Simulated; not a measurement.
PBE against B3LYP (VWN5) for Mo(O)3, multiplicity 1. Each level is taken at its own relaxed geometries (where no basis is named, def2-TZVP with def2 ECPs; DFT functionals carry a dispersion term only where D3 is named).

The structure compared is the lowest at B3LYP (VWN5) among those that both levels reach and that pass the checks made (modes over 15 cm⁻¹, clear bonding, no singlet with degenerate open orbitals and, where defined, T1 under 0.022 for singlets or 0.03 for open shells and <S²> within 0.1 of the pure value). Its geometry at B3LYP (VWN5):

```xyz
4

Mo     0.2277    -0.1854    -0.2800
O     -1.1779    -1.1179    -0.0217
O     -0.1844     1.3661    -0.8586
O      1.1346    -0.0628     1.1603
```
Charge 0, spin multiplicity 1.

| quantity | PBE | B3LYP (VWN5) | PBE − B3LYP (VWN5) |
|---|---|---|---|
| mean O–Mo bond (Å) | 1.717 | 1.706 | +0.010 |
| highest mode (cm⁻¹) | 979 | 1013 | -34 |
| harmonic zero-point energy (kcal/mol) | 5.43 | 5.56 | -0.13 |

The ab initio and DFT runs are restricted. Only some starts were tried; other isomers or loose complexes may lie lower. Modes are matched by rank, not by symmetry. 

B3LYP (VWN5) is itself an approximate functional, so these are differences between two approximations. Differences are taken before rounding.
Like structures have the same bonds, angles within 12° and torsions within 30°; open shells and d-metal species must also agree within 0.045 Å and 12 % in the top mode, and such a diatomic may not be both longer by over 0.015 Å and stiffer by over 3 % at one level, to screen out the grossest mismatches of electronic state.
Bonds are judged by distance (1.2 times the sum of covalent radii, 1.32 for bridging hydrogen, 1.5 where pieces are held stiffly; atoms across a flat four-ring of two O, N, S or halogen bridges, and doubly bridged s-block atoms, are not joined).
